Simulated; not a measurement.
All-electron atom: Np in [Rn] 5f4 6d1 7s1 7p1 (not the ground configuration). All-electron calculation, scalar-relativistic Kohn-Sham, SCAN, spin-unpolarised, spherical densities, finite nucleus; meta-GGA in the generalised Kohn-Sham scheme; Fermi nuclear charge, rms radius 5.7436 fm. Program: a radial shooting solver on a logarithmic mesh with Libxc functionals.

Normalised radial functions P(r) = r R(r), r in bohr:

r,5d,5f,7p
0.002029,0.0002,0.0000,0.0018
0.003332,0.0007,0.0000,0.0040
0.005471,0.0024,0.0000,0.0084
0.008985,0.0087,0.0001,0.0167
0.01487,0.0301,0.0005,0.0300
0.02442,0.0929,0.0029,0.0426
0.04011,0.2393,0.0146,0.0350
0.06586,0.4474,0.0611,-0.0152
0.1082,0.4157,0.1930,-0.0602
0.179,-0.2559,0.3993,0.0188
0.294,-0.6764,0.3791,0.0762
0.4828,0.4180,-0.1750,-0.0916
0.7928,1.2599,-0.8059,-0.0389
1.302,0.6097,-0.8286,0.2014
2.155,0.0744,-0.4449,0.0009
3.539,0.0018,-0.1444,-0.3842
5.811,0.0000,-0.0283,-0.4380
9.543,0.0000,-0.0024,-0.1790
15.67,0.0000,0.0000,-0.0222

5d: eigenvalue -107.61 eV, 2 radial nodes at r = 0.154, 0.419 bohr, <r> = 0.861 bohr, 90 % of the charge inside 1.25 bohr. 5f: eigenvalue -5.637 eV, 1 radial node at r = 0.428 bohr, <r> = 1.40 bohr, 90 % of the charge inside 2.28 bohr. 7p: eigenvalue -1.769 eV, 5 radial nodes at r = 0.0586, 0.166, 0.382, 0.850, 2.16 bohr, <r> = 5.68 bohr, 90 % of the charge inside 8.43 bohr.

Timing: the calculation behind this took 0.17 s (wall time) on one thread (processor not recorded).
